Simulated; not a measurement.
Isomers of C$_{2}$H$_{6}$N$_{2}$Si, relaxed with PBE0-D4/def2-TZVP; electronic energies, one conformer each and not always the lowest. Functionals use def2-TZVPP; CBS adds triple-zeta CCSD(T) − MP2 to the MP2 limit of def2-TZVPP and def2-QZVPP.

Problem. Order them by energy at frozen-core CCSD(T)/CBS, lowest first. (Best estimate.)
A. `C[SiH]1N=C1N`
B. `N[SiH]1C=CN1`
C. `NC1N=C1[SiH3]`
D. `C/N=C1\N[SiH2]1`
E. `C=N/C=N/[SiH3]`
F. `C1=NC[SiH2]N1`

Solution. B (0.0 kJ/mol), F (26.6 kJ/mol), A (106.9 kJ/mol), E (148.0 kJ/mol), D (215.8 kJ/mol), C (259.1 kJ/mol).

Problem. How do B3LYP, MP2/CBS(def2), ωB97M-V, PBE0-D4 place them (kJ/mol, against `N[SiH]1C=CN1`)? (Best estimate.)

Solution. The program gave:
```csv
isomer,B3LYP,MP2/CBS(def2),ωB97M-V,PBE0-D4
`C1=NC[SiH2]N1`,16.9,34.2,25.8,16.2
`C=N/C=N/[SiH3]`,119.7,167.2,148.1,152.9
`NC1N=C1[SiH3]`,246.9,268.3,259.4,255.0
`C/N=C1\N[SiH2]1`,192.3,222.1,211.3,200.6
`C[SiH]1N=C1N`,89.9,108.4,99.5,93.2
```

B3LYP here is the variant with VWN-RPA as its local correlation; programs differ in this.

Wall-clock times of runs on species here (11 atoms): PBE0-D4/def2-TZVPP single point (6 runs), 1.9 to 2.7 s each; PBE0-D4/def2-TZVP vibrational analysis (2 runs), 2.2 to 2.7 min each. They ran on 4 threads of Arm Neoverse V1 or Arm Neoverse V2 (where recorded). Some hosts were shared with other jobs. The program was a development build.
